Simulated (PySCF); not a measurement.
Ranking problems on computed properties.

Each SMILES stands for a single optimised conformer of the isolated species, non-relativistic unless stated. Electronic properties by PySCF.

The conformers computed, where there is a choice (atom-mapped SMILES and torsion angles):
- `[H]/[N:6]=[C:5]1/[CH:4][C@@H:3]([CH2:2][CH3:1])[C@H:7]1[CH3:8]`: C1–C2–C3–C4 -74°
- `[CH2:1][C@@H:2]([CH3:3])[NH:4][CH2:5][C:6]#[C:7][CH3:8]`: C1–C2–N4–C5 76°, C2–N4–C5–C6 176°
- `[CH3:1][C:2]#[C:3][CH2:4][CH2:5]/[C:6]([F:7])=[C:8]\[S-:9]`: C3–C4–C5–C6 178°, C4–C5–C6–F7 -74°
- `[CH2:1]=[C:2]([CH:3][CH3:4])[C:5](=[CH2:6])[CH2:7][NH2:8]`: C1–C2–C3–C4 -1°, C1–C2–C5–C6 131°, C2–C5–C7–N8 -167°, H–N8–C7–C5 -62°, H–N8–C7–C5 57°
- `[CH3:1][C:2]#[C:3][CH:4][NH:5][CH:6]([CH3:7])[CH3:8]`: C3–C4–N5–C6 154°, C4–N5–C6–C7 161°
- `[CH3:1][S+:2][c:3]1[cH:4][cH:5][cH:6][cH:7][c:8]1[F:9]`: C1–S2–C3–C4 -2°
- `[CH2:1][C@@H:2]([CH2:3][C:4]#[N:5])[CH2:6][CH2:7][CH3:8]`: C1–C2–C3–C4 -173°, C1–C2–C6–C7 65°, C2–C6–C7–C8 -179°
- `[CH3:1][C@@H:2]([F:3])/[C:4]([C:5]#[N:6])=[CH:7]/[CH:8][F:9]`: C1–C2–C4–C5 71°, C4–C7–C8–F9 180°

The conformers of `[H]/[C]=C\CCC(=C)CN` [doublet state] aren't listed.

Question: Rank by isotropic g value, lowest first (unrestricted B3LYP/pcH-1, mean-field spin–orbit at GFN2-xTB geometries).
A. `C[S+]c1ccccc1F` [radical]
B. `[H]/N=C1/[CH][C@@H](CC)[C@H]1C` [radical]
C. `[H]/[C]=C\CCC(=C)CN` [radical]
D. `CC#CCC/C(F)=[C]\[S-]` [radical]
E. `C=C([CH]C)C(=C)CN` [radical]
F. `CC#C[CH]NC(C)C` [radical]
G. `[CH2][C@@H](C)NCC#CC` [radical]

Answer: C (2.00220), G (2.00249), E (2.00262), F (2.00275), B (2.00340), D (2.00748), A (2.00909).

Question: Rank by smallest rotational constant, highest first (GFN2-xTB).
A. `CC#CCC/C(F)=[C]\[S-]` [radical]
B. `[CH2][C@@H](CC#N)CCC` [radical]
C. `C[C@@H](F)/C(C#N)=C/[CH]F` [radical]
D. `C=C([CH]C)C(=C)CN` [radical]
E. `C1(=N\[H])/[CH][C@@H](CC)[C@H]1C` [radical]

Answer: E (1.122 GHz), D (0.985 GHz), B (0.884 GHz), C (0.763 GHz), A (0.433 GHz).

Q: Give the two extremes of that set in cm⁻¹.

A: `CC#CCC/C(F)=[C]\[S-]` [charge -1 and doublet state]: 0.0144 cm⁻¹; `[H]/N=C1/[CH][C@@H](CC)[C@H]1C` [doublet state]: 0.0374 cm⁻¹.

Time and hardware: 9 timed runs behind this (inputs of 15 to 20 atoms) took 75 s to 2.2 min of wall time each (median 1.8 min), on one thread of various AMD EPYC and Arm Neoverse processors. The hosts were shared with other jobs, which can slow a run.
